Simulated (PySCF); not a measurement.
B(H)2(Cl)(SH2) (BClH₄S), SMILES BCl.S (of its parts, which are bonded in the computed structure), neutral, multiplicity 1. Geometry: PBE0-D3(BJ)/def2-TZVP.

All values below come from PBE0-D3(BJ)/def2-TZVP (PySCF).

Harmonic wavenumbers (cm⁻¹): 204, 226, 380, 470, 610, 726, 831, 968, 1058, 1154, 1213, 2528, 2597, 2687, 2698. Rotational constants (GHz): 22.07, 2.975, 2.735; symmetry number 1.

### Question
Work out the zero-point energy and the ideal-gas rigid-rotor harmonic-oscillator thermochemistry at 298.15 K and 1 atm.

### Answer
ZPE = ½ Σ hcν = ½ × 18349 cm⁻¹ = 109.75 kJ/mol. H − E(el) = 125.15 kJ/mol. Entropy in J/(mol K): translation 163.76, rotation 104.58, vibration 29.07, total 297.42. G − E(el) = 36.47 kJ/mol. Cp = 75.22 J/(mol K).
